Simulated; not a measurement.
Relaxation of BH2 (intended: SMILES [BH2]; every atom displaced at random, sigma 0.20 A). Method: frozen-core CCSD(T)/def2-TZVP, unrestricted as run.

Input:
```yaml
crystal:
  periodic: [false, false, false]
  atoms:
    - { symbol: B, position_ang: [0.0595, 0.1143, 0.0153] }
    - { symbol: H, position_ang: [-1.5528, 0.0996, 0.1466] }
    - { symbol: H, position_ang: [1.4932, -0.214, -0.1619] }
basis:
  gaussian: { orbitals: def2-TZVP }
correlation:
  method: ccsd_t
scf:
  omitted_lower_state_checks: [cluster_reference, increment]
magnetization:
  spin_polarized: true
  initial_magnetization: 1
relax:
  f_tol: 0.004
  max_steps: 150
  escape_saddle: false
```

Output:

```
[...]
cycle  11  -2.63570000 eV  change   -1.7e-8 eV  update   3.9e-7  0.02 s
perturbative tasks: 0 of 880
perturbative tasks: 44 of 880
perturbative tasks: 88 of 880
perturbative tasks: 132 of 880
perturbative tasks: 176 of 880
perturbative tasks: 220 of 880
perturbative tasks: 264 of 880
perturbative tasks: 308 of 880
perturbative tasks: 352 of 880
perturbative tasks: 396 of 880
perturbative tasks: 440 of 880
perturbative tasks: 484 of 880
perturbative tasks: 528 of 880
perturbative tasks: 572 of 880
perturbative tasks: 616 of 880
perturbative tasks: 660 of 880
perturbative tasks: 704 of 880
perturbative tasks: 748 of 880
perturbative tasks: 792 of 880
perturbative tasks: 836 of 880
perturbative correction -0.04922528 eV, -0.0018089956 hartree
the calculation of the forces begins
relax step   7: F+E_penalty+E_count = -703.66337164 eV  Δ(F+E_penalty+E_count) = -4.998e-4 eV  max|allowed force component| = 9.178e-3 eV/Å  Δτ_max = 0.0088 Å  (28 SCF iters, accepted)
these checks for a lower state are left out or cut short: starts, cluster_reference, orbital_swaps, neighbouring_geometries, increment
integrals: 0.01 GiB planned
324 factors; integrals over basis functions are off by at most 3.1e-4 eV
mean field: 0.06 GiB planned
mean field evaluation 128: about -700.9782 eV, gradient 1.2e-5 eV
mean field -700.97815660 eV, -25.7604721148 hartree, gradient 1.7e-6 eV, S^2 0.753619; 0 other end points of the search recorded, 0 dependent functions left out
1 core orbitals not correlated
reference -700.97815660 eV, -25.7604721148 hartree; 3, 2 occupied and 39, 40 virtual orbitals, 324 factors
densities: 0.11 GiB planned
second order -2.10865494 eV of doubles, -0.00000000 eV of singles
coupled cluster: 0.09 GiB planned
cycle   1  -2.48992433 eV  change   -3.8e-1 eV  update   4.2e-2  0.02 s
cycle   2  -2.62901615 eV  change   -1.4e-1 eV  update   1.6e-2  0.01 s
cycle   3  -2.63547354 eV  change   -6.5e-3 eV  update   4.6e-3  0.01 s
cycle   4  -2.63601065 eV  change   -5.4e-4 eV  update   1.4e-3  0.01 s
cycle   5  -2.63589684 eV  change    1.1e-4 eV  update   3.9e-4  0.01 s
cycle   6  -2.63596468 eV  change   -6.8e-5 eV  update   1.0e-4  0.01 s
cycle   7  -2.63599324 eV  change   -2.9e-5 eV  update   3.0e-5  0.01 s
cycle   8  -2.63598509 eV  change    8.1e-6 eV  update   9.7e-6  0.01 s
cycle   9  -2.63598441 eV  change    6.9e-7 eV  update   3.4e-6  0.01 s
cycle  10  -2.63598510 eV  change   -6.9e-7 eV  update   9.9e-7  0.01 s
cycle  11  -2.63598513 eV  change   -2.7e-8 eV  update   3.9e-7  0.01 s
perturbative tasks: 0 of 880
perturbative tasks: 44 of 880
perturbative tasks: 88 of 880
perturbative tasks: 132 of 880
perturbative tasks: 176 of 880
perturbative tasks: 220 of 880
perturbative tasks: 264 of 880
perturbative tasks: 308 of 880
perturbative tasks: 352 of 880
perturbative tasks: 396 of 880
perturbative tasks: 440 of 880
perturbative tasks: 484 of 880
perturbative tasks: 528 of 880
perturbative tasks: 572 of 880
perturbative tasks: 616 of 880
perturbative tasks: 660 of 880
perturbative tasks: 704 of 880
perturbative tasks: 748 of 880
perturbative tasks: 792 of 880
perturbative tasks: 836 of 880
perturbative correction -0.04923847 eV, -0.0018094804 hartree
the calculation of the forces begins
relax step   8: F+E_penalty+E_count = -703.66338019 eV  Δ(F+E_penalty+E_count) = -8.550e-6 eV  max|allowed force component| = 4.144e-3 eV/Å  Δτ_max = 0.0013 Å  (24 SCF iters, accepted)
these checks for a lower state are left out or cut short: starts, cluster_reference, orbital_swaps, neighbouring_geometries, increment
integrals: 0.01 GiB planned
324 factors; integrals over basis functions are off by at most 3.1e-4 eV
mean field: 0.06 GiB planned
mean field -700.97827258 eV, -25.7604763773 hartree, gradient 4.9e-6 eV, S^2 0.753615; 0 other end points of the search recorded, 0 dependent functions left out
1 core orbitals not correlated
reference -700.97827258 eV, -25.7604763773 hartree; 3, 2 occupied and 39, 40 virtual orbitals, 324 factors
densities: 0.11 GiB planned
second order -2.10858970 eV of doubles, -0.00000000 eV of singles
coupled cluster: 0.09 GiB planned
cycle   1  -2.48984016 eV  change   -3.8e-1 eV  update   4.2e-2  0.02 s
cycle   2  -2.62891248 eV  change   -1.4e-1 eV  update   1.6e-2  0.01 s
cycle   3  -2.63536762 eV  change   -6.5e-3 eV  update   4.6e-3  0.01 s
cycle   4  -2.63590447 eV  change   -5.4e-4 eV  update   1.4e-3  0.01 s
cycle   5  -2.63579076 eV  change    1.1e-4 eV  update   3.9e-4  0.01 s
cycle   6  -2.63585867 eV  change   -6.8e-5 eV  update   1.0e-4  0.01 s
cycle   7  -2.63588715 eV  change   -2.8e-5 eV  update   3.0e-5  0.02 s
cycle   8  -2.63587917 eV  change    8.0e-6 eV  update   9.7e-6  0.02 s
cycle   9  -2.63587832 eV  change    8.6e-7 eV  update   3.4e-6  0.01 s
cycle  10  -2.63587911 eV  change   -8.0e-7 eV  update   1.0e-6  0.02 s
cycle  11  -2.63587909 eV  change    2.4e-8 eV  update   3.9e-7  0.01 s
perturbative tasks: 0 of 880
perturbative tasks: 44 of 880
perturbative tasks: 88 of 880
perturbative tasks: 132 of 880
perturbative tasks: 176 of 880
perturbative tasks: 220 of 880
perturbative tasks: 264 of 880
perturbative tasks: 308 of 880
perturbative tasks: 352 of 880
perturbative tasks: 396 of 880
perturbative tasks: 440 of 880
perturbative tasks: 484 of 880
perturbative tasks: 528 of 880
perturbative tasks: 572 of 880
perturbative tasks: 616 of 880
perturbative tasks: 660 of 880
perturbative tasks: 704 of 880
perturbative tasks: 748 of 880
perturbative tasks: 792 of 880
perturbative tasks: 836 of 880
perturbative correction -0.04923005 eV, -0.0018091710 hartree
the calculation of the forces begins
relax step   9: F+E_penalty+E_count = -703.66338172 eV  Δ(F+E_penalty+E_count) = -1.531e-6 eV  max|allowed force component| = 2.489e-4 eV/Å  Δτ_max = 0.0004 Å  (20 SCF iters, accepted)
these checks for a lower state are left out or cut short: cluster_reference, increment
integrals: 0.01 GiB planned
324 factors; integrals over basis functions are off by at most 3.1e-4 eV
mean field: 0.06 GiB planned
mean field evaluation 160: about -700.9783 eV, gradient 4.9e-6 eV
mean field -700.97827258 eV, -25.7604763773 hartree, gradient 4.9e-6 eV, S^2 0.753615; 3 other end points of the search recorded, 0 dependent functions left out
1 core orbitals not correlated
reference -700.97827258 eV, -25.7604763773 hartree; 3, 2 occupied and 39, 40 virtual orbitals, 324 factors
densities: 0.11 GiB planned
second order -2.10858970 eV of doubles, -0.00000000 eV of singles
coupled cluster: 0.09 GiB planned
cycle   1  -2.48984016 eV  change   -3.8e-1 eV  update   4.2e-2  0.02 s
cycle   2  -2.62891248 eV  change   -1.4e-1 eV  update   1.6e-2  0.01 s
cycle   3  -2.63536762 eV  change   -6.5e-3 eV  update   4.6e-3  0.01 s
cycle   4  -2.63590447 eV  change   -5.4e-4 eV  update   1.4e-3  0.01 s
cycle   5  -2.63579076 eV  change    1.1e-4 eV  update   3.9e-4  0.01 s
cycle   6  -2.63585867 eV  change   -6.8e-5 eV  update   1.0e-4  0.01 s
cycle   7  -2.63588715 eV  change   -2.8e-5 eV  update   3.0e-5  0.01 s
cycle   8  -2.63587917 eV  change    8.0e-6 eV  update   9.7e-6  0.01 s
cycle   9  -2.63587832 eV  change    8.6e-7 eV  update   3.4e-6  0.01 s
cycle  10  -2.63587911 eV  change   -7.9e-7 eV  update   1.0e-6  0.01 s
cycle  11  -2.63587910 eV  change    6.5e-9 eV  update   3.9e-7  0.01 s
perturbative tasks: 0 of 880
perturbative tasks: 44 of 880
perturbative tasks: 88 of 880
perturbative tasks: 132 of 880
perturbative tasks: 176 of 880
perturbative tasks: 220 of 880
perturbative tasks: 264 of 880
perturbative tasks: 308 of 880
perturbative tasks: 352 of 880
perturbative tasks: 396 of 880
perturbative tasks: 440 of 880
perturbative tasks: 484 of 880
perturbative tasks: 528 of 880
perturbative tasks: 572 of 880
perturbative tasks: 616 of 880
perturbative tasks: 660 of 880
perturbative tasks: 704 of 880
perturbative tasks: 748 of 880
perturbative tasks: 792 of 880
perturbative tasks: 836 of 880
perturbative correction -0.04923005 eV, -0.0018091711 hartree
the calculation of the forces begins
Total energy: -703.66338174 eV, -25.8591523186 hartree
Atom 0 at     0.041051     0.334674     0.055852 Å, force    -0.000010     0.000034     0.000007 eV/Å
Atom 1 at    -1.084001    -0.054917     0.080307 Å, force    -0.000239     0.000012     0.000022 eV/Å
Atom 2 at     1.042851    -0.279857    -0.136159 Å, force     0.000249    -0.000046    -0.000029 eV/Å
Dipole moment:    -0.012497    -0.101810    -0.016989 e Å
Checks for a lower state left out: cluster_reference, increment
```

Vibrations at the relaxed geometry, end of the output:

```
perturbative tasks: 132 of 880
perturbative tasks: 176 of 880
perturbative tasks: 220 of 880
perturbative tasks: 264 of 880
perturbative tasks: 308 of 880
perturbative tasks: 352 of 880
perturbative tasks: 396 of 880
perturbative tasks: 440 of 880
perturbative tasks: 484 of 880
perturbative tasks: 528 of 880
perturbative tasks: 572 of 880
perturbative tasks: 616 of 880
perturbative tasks: 660 of 880
perturbative tasks: 704 of 880
perturbative tasks: 748 of 880
perturbative tasks: 792 of 880
perturbative tasks: 836 of 880
perturbative correction -0.04927029 eV, -0.0018106498 hartree
the calculation of the forces begins
Total energy: -703.66338403 eV, -25.8591524028 hartree
Atom 0 at     0.041051     0.334674     0.055852 Å, force     0.000005     0.000037     0.000006 eV/Å
Atom 1 at    -1.084001    -0.054917     0.080307 Å, force    -0.000250     0.000007     0.000022 eV/Å
Atom 2 at     1.042851    -0.279857    -0.136159 Å, force     0.000246    -0.000045    -0.000028 eV/Å
Dipole moment:    -0.012497    -0.101810    -0.016989 e Å
Vibrations: 1013.81 2597.90 2764.56 cm⁻¹, zero-point energy 0.395278 eV
Checks for a lower state left out: cluster_reference, increment
```

Outcome: the intended bonds are there; minimum. <S²> of the reference = 0.75. Bonds are judged by distance (1.2 times the sum of covalent radii, 1.32 for bridging hydrogen, 1.5 where pieces are held stiffly; atoms across a flat four-ring of two O, N, S or halogen bridges, and doubly bridged s-block atoms, are not joined).
